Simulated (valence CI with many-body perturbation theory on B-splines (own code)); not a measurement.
Forbidden lines of Db XXXV

Calculated by configuration interaction combined with many-body perturbation theory (CI+MBPT): three valence electrons over a frozen Dirac-Fock core [Xe] 4f14, radial functions for each j: 7 s, 7 p, 8 d, 6 f, 4 g, 1 h, with the one-electron correlation potential Σ1, the two-electron term Σ2, the three-electron term Σ3, Breit, model QED; selected CI, second order for the rest, scaled by the run's own slope (own B-spline code, finite nucleus).

The last digits are not significant, and no measured levels were compared; by estimate large intervals hold to a few tenths of a per cent, small ones and those within an open d or f shell to about a per cent. The list stops below the first excitations out of the core.

Lines 1 to 50 of 53 in falling wavelength, among levels below 112.970 eV, chosen from the decays that carry over 1 % of a level's rate. Wavelengths and rates use the calculated energies. Electric multipoles are in the length gauge, E1 and E2 with the static RPA response of the core. Weak lines are less certain than strong ones. Lines between different terms over intervals too small for the method are left out, as are lines whose strength nearly cancels. The highest levels of a list are the least certain.

Levels are named by their leading jj configuration (3d3/2^4 stands for four electrons in 3d with j = 3/2), which in mixed levels can hold well under half, so a name can repeat and another be missing. Letters in brackets count levels of one name in rising energy.

```
λ vac (nm)                      Upper                      Lower  Type   A (s⁻¹)  Branch %
     398.4      (5d3/2^2 5d5/2) J=7/2  (5d3/2^2 5d5/2) J=5/2 [a]    M1  1.72e+02      31.9
     396.5      (5d3/2^2 5d5/2) J=9/2  (5d3/2^2 5d5/2) J=5/2 [a]    E2  1.10e-04      91.8
     185.8  (5d3/2^2 5d5/2) J=5/2 [b]      (5d3/2^2 5d5/2) J=7/2    M1  1.65e+02       1.1
     150.3  (5d3/2^2 5d5/2) J=5/2 [b]      (5d3/2^2 5d5/2) J=3/2    M1  6.54e+02       4.4
     126.7  (5d3/2^2 5d5/2) J=5/2 [b]  (5d3/2^2 5d5/2) J=5/2 [a]    M1  2.37e+02       1.6
     62.83            (5d5/2^3) J=3/2  (5d3/2 5d5/2^2) J=3/2 [b]    M1  1.00e+04       2.8
     62.71  (5d3/2 5d5/2^2) J=3/2 [a]  (5d3/2^2 5d5/2) J=5/2 [b]    M1  8.44e+03       2.5
     59.64  (5d3/2 5d5/2^2) J=5/2 [a]  (5d3/2^2 5d5/2) J=5/2 [b]    M1  4.32e+04      22.9
     54.65            (5d5/2^3) J=5/2  (5d3/2 5d5/2^2) J=3/2 [b]    M1  2.40e+04       5.7
     52.52  (5d3/2 5d5/2^2) J=5/2 [b]  (5d3/2^2 5d5/2) J=5/2 [b]    M1  5.04e+04      45.7
     52.35  (5d3/2 5d5/2^2) J=7/2 [b]  (5d3/2^2 5d5/2) J=5/2 [b]    M1  1.42e+04      16.1
     52.08  (5d3/2 5d5/2^2) J=7/2 [a]      (5d3/2^2 5d5/2) J=7/2    M1  5.63e+04      18.8
     51.40            (5d5/2^3) J=9/2     (5d3/2 5d5/2^2) J=11/2    M1  1.24e+04       3.6
     50.97  (5d3/2^2 5d5/2) J=5/2 [a]            (5d3/2^3) J=3/2    M1  1.71e+05     100.0
     48.93      (5d3/2 5d5/2^2) J=9/2      (5d3/2^2 5d5/2) J=9/2    M1  1.11e+05      63.2
     48.90      (5d3/2 5d5/2^2) J=9/2      (5d3/2^2 5d5/2) J=7/2    M1  6.43e+04      36.5
     48.67            (5d5/2^3) J=3/2  (5d3/2 5d5/2^2) J=5/2 [b]    M1  1.34e+04       3.7
     47.94      (5d3/2^2 5d5/2) J=3/2            (5d3/2^3) J=3/2    M1  1.33e+05      99.8
     46.92  (5d3/2 5d5/2^2) J=3/2 [a]      (5d3/2^2 5d5/2) J=1/2    M1  3.55e+04      10.5
     46.13            (5d5/2^3) J=9/2      (5d3/2 5d5/2^2) J=9/2    M1  1.37e+05      39.4
     46.06  (5d3/2 5d5/2^2) J=7/2 [a]  (5d3/2^2 5d5/2) J=5/2 [a]    M1  2.43e+05      80.9
     45.46      (5d3/2 5d5/2^2) J=1/2      (5d3/2^2 5d5/2) J=1/2    M1  2.10e+05      93.1
     45.19      (5d3/2^2 5d5/2) J=7/2            (5d3/2^3) J=3/2    E2  3.68e+02      68.2
     45.16      (5d3/2^2 5d5/2) J=1/2            (5d3/2^3) J=3/2    M1  4.95e+04      97.8
     45.16      (5d3/2^2 5d5/2) J=1/2            (5d3/2^3) J=3/2    E2  1.05e+03       2.1
     45.15  (5d3/2 5d5/2^2) J=5/2 [a]      (5d3/2^2 5d5/2) J=7/2    M1  6.33e+03       3.4
     44.25  (5d3/2 5d5/2^2) J=3/2 [a]      (5d3/2^2 5d5/2) J=3/2    M1  2.04e+05      60.6
     44.14     (5d3/2 5d5/2^2) J=11/2      (5d3/2^2 5d5/2) J=9/2    M1  6.88e+04      99.4
     43.81            (5d5/2^3) J=3/2  (5d3/2 5d5/2^2) J=5/2 [a]    M1  1.13e+05      31.4
     43.73            (5d5/2^3) J=5/2  (5d3/2 5d5/2^2) J=7/2 [b]    M1  3.88e+04       9.2
     43.63            (5d5/2^3) J=9/2  (5d3/2 5d5/2^2) J=7/2 [a]    M1  1.93e+05      55.8
     43.61            (5d5/2^3) J=5/2  (5d3/2 5d5/2^2) J=5/2 [b]    M1  5.93e+04      14.1
     43.56            (5d5/2^3) J=3/2      (5d3/2 5d5/2^2) J=1/2    M1  8.78e+04      24.3
     42.95      (5d3/2 5d5/2^2) J=1/2      (5d3/2^2 5d5/2) J=3/2    M1  1.35e+04       6.0
     42.70  (5d3/2 5d5/2^2) J=5/2 [a]      (5d3/2^2 5d5/2) J=3/2    M1  1.19e+05      63.2
     42.29            (5d5/2^3) J=3/2  (5d3/2 5d5/2^2) J=3/2 [a]    M1  1.34e+05      37.0
     42.24  (5d3/2 5d5/2^2) J=3/2 [b]  (5d3/2^2 5d5/2) J=5/2 [b]    M1  1.08e+05      66.0
     41.95  (5d3/2 5d5/2^2) J=3/2 [a]  (5d3/2^2 5d5/2) J=5/2 [a]    M1  8.76e+04      26.0
     40.95  (5d3/2 5d5/2^2) J=5/2 [b]      (5d3/2^2 5d5/2) J=7/2    M1  5.30e+04      48.1
     40.87  (5d3/2 5d5/2^2) J=7/2 [b]      (5d3/2^2 5d5/2) J=9/2    M1  2.93e+04      33.2
     40.85  (5d3/2 5d5/2^2) J=7/2 [b]      (5d3/2^2 5d5/2) J=7/2    M1  3.76e+04      42.6
     40.56  (5d3/2 5d5/2^2) J=5/2 [a]  (5d3/2^2 5d5/2) J=5/2 [a]    M1  1.89e+04      10.0
     39.67            (5d5/2^3) J=5/2  (5d3/2 5d5/2^2) J=5/2 [a]    M1  1.11e+05      26.4
     38.42            (5d5/2^3) J=5/2  (5d3/2 5d5/2^2) J=3/2 [a]    M1  1.20e+05      28.5
     37.13  (5d3/2 5d5/2^2) J=5/2 [b]  (5d3/2^2 5d5/2) J=5/2 [a]    M1  5.20e+03       4.7
     37.05  (5d3/2 5d5/2^2) J=7/2 [b]  (5d3/2^2 5d5/2) J=5/2 [a]    M1  5.12e+03       5.8
     36.35  (5d3/2^2 5d5/2) J=5/2 [b]            (5d3/2^3) J=3/2    M1  1.33e+04      89.0
     36.35  (5d3/2^2 5d5/2) J=5/2 [b]            (5d3/2^3) J=3/2    E2  5.79e+02       3.9
     35.52            (5d5/2^3) J=5/2  (5d3/2 5d5/2^2) J=7/2 [a]    M1  6.35e+04      15.1
     34.43  (5d3/2 5d5/2^2) J=3/2 [b]      (5d3/2^2 5d5/2) J=1/2    M1  2.58e+03       1.6
```

The run behind this took 53 s of wall time on one thread of Intel Xeon at 2.3 GHz. The host was shared, so the time is rough.
